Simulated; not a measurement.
C2H9AlOSi. Total charge 0; spin multiplicity 1. The bonds changed during the relaxation, so this is another structure than the one it started from. The geometry is a stationary point of PBE0-D4/def2-TZVP. It is one conformer, not always the lowest.

```xyz
14

C    -0.351   -1.834    0.139
C     0.321   -0.653   -0.490
Al    1.963    0.218    0.110
O     0.084    0.601    0.374
Si   -1.155    1.660    0.032
H    -0.128   -2.717   -0.467
H    -1.442   -1.736    0.190
H     0.026   -2.023    1.146
H    -0.066   -0.425   -1.487
H     2.633   -0.286    1.456
H     2.619    1.324   -0.822
H    -1.011    2.159   -1.358
H    -1.046    2.768    1.008
H    -2.446    0.943    0.171
```

Task: What is the dipole moment at B3LYP/def2-TZVPP? (Best estimate.)

Result: The calculation gave: 2.42 D, with components (-2.32, -0.25, -0.65) D in this frame, pointing from negative to positive charge.

Task: And with PBE, r2SCAN, ωB97M-V? (Estimate.)

Result: the program gave: PBE 2.45 D, r2SCAN 2.47 D, ωB97M-V 2.41 D.

Task: Give the Mulliken charges with B3LYP, PBE, ωB97M-V in def2-TZVPP. (Best estimate.)

Result: the program gave:
| atom | B3LYP | PBE | ωB97M-V |
| --- | --- | --- | --- |
| C1 | -0.24 | -0.24 | -0.27 |
| C2 | -0.11 | -0.10 | -0.21 |
| Al3 | 0.39 | 0.29 | 0.34 |
| O4 | -0.28 | -0.19 | -0.26 |
| Si5 | 0.38 | 0.31 | 0.27 |
| H6 | 0.08 | 0.09 | 0.11 |
| H7 | 0.08 | 0.08 | 0.10 |
| H8 | 0.09 | 0.09 | 0.11 |
| H9 | 0.09 | 0.08 | 0.12 |
| H10 | -0.16 | -0.14 | -0.13 |
| H11 | -0.16 | -0.14 | -0.13 |
| H12 | -0.05 | -0.04 | -0.01 |
| H13 | -0.05 | -0.04 | -0.01 |
| H14 | -0.05 | -0.04 | -0.02 |

B3LYP here is the variant with VWN-RPA as its local correlation; programs differ in this.

Wall times of runs on this molecule (14 atoms): PBE0-D4/def2-TZVPP single point, 4.2 s; B97M-V/def2-TZVPP single point, 13 s; wB97M-V/def2-TZVPP single point, 17 s; PBE0-D4/def2-TZVP relaxation, 52 s; PBE0-D4/def2-TZVP vibrational analysis, 4.4 min. They ran on 4 threads of Arm Neoverse V1. The hosts were shared, so the times are rough. The program was a development build.
